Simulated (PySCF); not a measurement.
The vertical singlet excitations below were computed for one of the candidates. Level of theory: TDDFT CAM-B3LYP/def2-SVPD, vertical, gas phase, core orbitals frozen in the response in PySCF 2.14.0, density-fitted response routines. Geometries: PBE0-D3(BJ)/def2-SVP, one conformer each.

```
state  E (eV)  λ (nm)      f
   S1    4.89   253.8  0.051
   S2    5.86   211.5  0.068
   S3    6.03   205.7  0.041
   S4    6.49   190.9  0.072
   S5    6.55   189.3  0.018
   S6    6.99   177.4  0.034
   S7    7.30   169.8  0.012
   S8    7.55   164.3  0.020
   S9    7.57   163.8  0.013
  S10    7.70   161.0  0.020
```

Triplets computed (Tamm–Dancoff): 3.97, 5.28, 5.47, 5.72 eV.

Orbital energies (eV): HOMO-3 -10.81, HOMO-2 -10.27, HOMO-1 -9.72, HOMO -8.47, LUMO -0.30, LUMO+1 1.09, LUMO+2 1.11.

Question: Which candidate is it?
A. `C[SiH]1C[SiH2]C1`
B. `CCCBP[SiH3]`
C. `C(/[SiH3])=C\[SiH2]C`

Answer: B. Its S1, at 4.89 eV, is the lowest among the candidates; the nearest of the others has S1 at 5.89 eV. S1 is HOMO→LUMO (88%). Löwdin shares by element: HOMO phosphorus 58%, boron 15%, silicon 9%, hydrogen 5% or more; LUMO boron 39%, phosphorus 18%, silicon 10%, carbon 9% or more (atoms not listed hold the other 24%). At the same level the other candidates give, for their lowest levels:
- `C[SiH2]/C=C/[SiH3]`: 5.89 eV (f 0.000); 6.71 eV (f 0.615); 7.30 eV (f 0.001); 7.76 eV (f 0.001); 7.82 eV (f 0.005); T1 4.04 eV; HOMO -9.19, LUMO 0.27 eV
- `C[SiH]1C[SiH2]C1`: 6.64 eV (f 0.001); 6.87 eV (f 0.001); 7.07 eV (f 0.001); 7.50 eV (f 0.000); 7.71 eV (f 0.067); T1 6.42 eV; HOMO -8.77, LUMO 1.17 eV

The values belong to the conformer `[CH3:1][CH2:2][CH2:3][BH:4][PH:5][SiH3:6]`: C1–C2–C3–B4 -65°, C2–C3–B4–P5 149°, C3–B4–P5–Si6 -135°.

Time and hardware: 3 timed runs behind this (TDDFT CAM-B3LYP/def2-SVPD; inputs of 15 to 18 atoms) took 79 s to 2.1 min of wall time each, on one thread of Arm Neoverse V1 or Intel Xeon 6975P-C (where recorded). Some hosts were shared with other jobs, which can slow a run.
